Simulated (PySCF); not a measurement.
3,4-difluoro-2H-oxete (C₃H₂F₂O), SMILES FC1=C(F)OC1. Atoms are numbered in the order given.

```xyz
8

F      0.9912     1.7423     0.0000
C      0.1575     0.7155     0.0000
C      0.2150    -0.6213     0.0000
F      1.0814    -1.5938     0.0000
O     -1.1311    -0.8875     0.0000
C     -1.3452     0.5744     0.0000
H     -1.8841     0.8760     0.9101
H     -1.8841     0.8760    -0.9101
```

Geometry optimised at B3LYP-D3(BJ)/def2-SVP.

All values below come from PBE/def2-TZVP run with PySCF.

Symmetry labels are those of the subgroup Cs that the program uses (full group Cs).

Computed valence orbital energies around the gap with their symmetry:
```
orbital  symmetry  energy (eV)
-------  --------  -----------
HOMO−7         A"       -11.64
HOMO−6         A'       -11.59
HOMO−5         A"       -11.07
HOMO−4         A'       -10.77
HOMO−3         A'        -9.61
HOMO−2         A'        -8.92
HOMO−1         A"        -8.25
HOMO           A"        -5.33
LUMO           A"        -0.03
LUMO+1         A'         0.20
LUMO+2         A'         0.58
LUMO+3         A'         0.99
```
